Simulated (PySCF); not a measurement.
Geometry (Å), X unknown:
```csv
atom,x,y,z
C1,-1.77,-0.01,-0.15
C2,-0.34,-0.43,-0.44
C3,0.69,0.37,0.38
C4,2.10,-0.07,0.07
X5,3.58,1.03,1.20
H6,-1.93,1.06,-0.39
H7,-2.48,-0.59,-0.74
H8,-2.02,-0.15,0.91
H9,-0.12,-0.30,-1.51
H10,-0.21,-1.50,-0.23
H11,0.57,1.44,0.17
H12,0.48,0.24,1.46
H13,2.28,-1.12,0.32
H14,2.37,0.09,-0.98
```

Total charge 0, multiplicity 1, PBE0-D3(BJ)/def2-SVP geometry.

GIAO shieldings of the other atoms, PBE, x2c-TZVPall-2c with free s on X and pcSseg-1 elsewhere, two-component X2C with screened spin–orbit coupling, gas phase (PySCF).

```json
{"atoms": "C1", "spin-free (ppm)": "163.0", "with spin–orbit (ppm)": "163.8"}
{"atoms": "C2", "spin-free (ppm)": "149.7", "with spin–orbit (ppm)": "149.0"}
{"atoms": "C3", "spin-free (ppm)": "135.2", "with spin–orbit (ppm)": "136.1"}
{"atoms": "C4", "spin-free (ppm)": "148.4", "with spin–orbit (ppm)": "179.8"}
{"atoms": "H6/H7/H8", "spin-free (ppm)": "30.14", "with spin–orbit (ppm)": "30.15"}
{"atoms": "H9/H10", "spin-free (ppm)": "29.98", "with spin–orbit (ppm)": "30.01"}
{"atoms": "H11/H12", "spin-free (ppm)": "29.55", "with spin–orbit (ppm)": "29.47"}
{"atoms": "H13/H14", "spin-free (ppm)": "28.28", "with spin–orbit (ppm)": "28.06"}
```

The difference holds spin–orbit coupling.

Question: What is X, and roughly what is its own shielding with spin–orbit coupling?

Answer: X is iodine (I); σ = 4971 ppm at X5. The compound is SMILES CCCCI, C₄H₉I.

Of two timed runs behind this (inputs of 14 atoms), the shorter needed 23 s of wall time and the longer 63 s, on one thread of Arm Neoverse V2. The hosts were shared with other jobs.
